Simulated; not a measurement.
Gas-phase electronic energies from the program, PBE0-D4/def2-TZVP geometries. CBS: MP2 limit from def2 TZ/QZ plus the TZ coupled-cluster correction, frozen cores. Functionals use def2-TZVPP. Each species was taken in one conformer, which may not be the lowest.

`C#C[Si](C)(F)Cl` + `CCO` → `C#COCC` + `C[SiH](F)Cl`  (substitution at a C–Si bond)

`C#C[Si](C)(F)Cl`:

Cartesian coordinates in Å:
```
C 1.163 -1.828 -1.490
C 0.451 -0.961 -1.051
Si -0.594 0.336 -0.333
C -0.017 0.876 1.327
F -0.592 1.573 -1.332
Cl -2.511 -0.359 -0.241
H 1.789 -2.596 -1.886
H -0.670 1.657 1.723
H -0.020 0.034 2.022
H 1.001 1.269 1.261
```

`CCO`:

Cartesian coordinates in Å:
```
C 0.009 -0.691 0.597
C 0.314 0.269 -0.533
O -0.800 1.058 -0.898
H 0.877 -1.318 0.818
H -0.829 -1.340 0.334
H -0.250 -0.151 1.513
H 0.589 -0.283 -1.435
H 1.172 0.903 -0.270
H -1.082 1.554 -0.126
```

`C#COCC`:

Cartesian coordinates in Å:
```
C 0.047 -2.367 -0.905
C 0.387 -1.216 -0.960
O 0.773 0.012 -1.041
C -0.083 0.970 -0.377
C -0.027 0.828 1.120
H -0.239 -3.389 -0.868
H 0.296 1.936 -0.710
H -1.100 0.837 -0.759
H -0.370 -0.161 1.429
H 0.991 0.976 1.487
H -0.675 1.575 1.584
```

`C[SiH](F)Cl`:

Z-matrix (Å, degrees):
```
C
Si 1 1.843
H 1 1.093 2 110.3
H 1 1.092 2 110.4 3 119.9
H 1 1.092 2 110.5 3 -120.1
F 2 1.594 1 109.4 3 60.6
Cl 2 2.046 1 110.3 3 178.7
H 2 1.477 1 114.2 3 -59.8
```

Question: Is it downhill or uphill in electronic energy at CCSD(T)/CBS, and by how much? (An estimate is asked.)

Answer: The calculation gave: Uphill: ΔE = +29.7 kcal/mol.

Question: What do these levels give: PBE-D4, r2SCAN-D4, ωB97M-V, PBE, r2SCAN, PBE0, HF/def2-TZVPP, SCS-MP2/def2-TZVPP, CCSD(T)/def2-TZVPP, HF/def2-QZVPP, SCS-MP2/def2-QZVPP, CCSD/CBS(def2)? (An estimate is asked.)

Answer: The calculation gave: PBE-D4 24.8, r2SCAN-D4 26.5, ωB97M-V 27.3, PBE 24.4, r2SCAN 26.4, PBE0 25.4, HF/def2-TZVPP 26.8, SCS-MP2/def2-TZVPP 29.5, CCSD(T)/def2-TZVPP 29.1, HF/def2-QZVPP 26.8, SCS-MP2/def2-QZVPP 29.9, CCSD/CBS(def2) 29.7 kcal/mol.

Largest T1 diagnostic among the species: 0.012.

In def2-TZVPP, CCSD(T) changes the Hartree–Fock value by +2.3 kcal/mol (the triples alone add +0.0 kcal/mol) and MP2 changes it by +3.3 kcal/mol. From PBE to PBE0 (25 % exact exchange), in def2-TZVPP and without D4, ΔE moves by +1.0 kcal/mol.

Wall-clock times of runs on species here (8 to 11 atoms): PBE0-D4/def2-TZVPP single point (4 runs), 1.4 to 3.6 s each; r2SCAN-D4/def2-TZVPP single point (4 runs), 2.1 to 6 s each; B97M-V/def2-TZVPP single point (3 runs), 5.5 to 11 s each; PBE0-D4/def2-TZVP relaxation (4 runs), 14 to 34 s each; MP2/def2-QZVPP single point (4 runs), 13 to 25 s each; PBE0-D4/def2-TZVP vibrational analysis (3 runs), 63 s to 3 min each. They ran on 2 to 4 threads of Arm Neoverse V1 or Intel Xeon 6975P-C (where recorded). Some hosts were shared, so the times are rough. The program was a development build.
